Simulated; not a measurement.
Problem. The americium ion Am61+, 34 electrons, occupied as [Ar] 3d9 4s2 4p5 (not the ground configuration). Calculated with a radial shooting solver on a logarithmic mesh with Libxc functionals: Dirac Kohn-Sham, revPBE, spin-unpolarised, spherical densities, finite nucleus; open shells fill j = l - 1/2 first; Fermi nuclear charge, rms radius 5.9048 fm. Some entries of the table are withheld. Estimate them.

orbital  occ.  eigenvalue (eV)  <r> (bohr)
1s1/2       2              (1)         (2)
2s1/2       2        -27399.86     0.05371
2p1/2       2              (3)     0.04326
2p3/2       4              (4)     0.05385
3s1/2       2              (5)      0.1377
3p1/2       2        -9236.943      0.1288
3p3/2       4        -8141.569      0.1466
3d3/2       4        -7618.073      0.1257
3d5/2       5        -7395.700      0.1309
4s1/2       2        -4634.537      0.2740
4p1/2       2              (6)      0.2684
4p3/2       3              (7)      0.2937

Solution. 
(1) 1s1/2 eigenvalue (eV): -128856.7
(2) 1s1/2 <r> (bohr): 0.01302
(3) 2p1/2 eigenvalue (eV): -26620.79
(4) 2p3/2 eigenvalue (eV): -22114.01
(5) 3s1/2 eigenvalue (eV): -9581.350
(6) 4p1/2 eigenvalue (eV): -4480.188
(7) 4p3/2 eigenvalue (eV): -4102.497

Timing: the run behind this took 0.11 s of wall time on one thread of Arm Neoverse N1. The host was shared with other jobs.
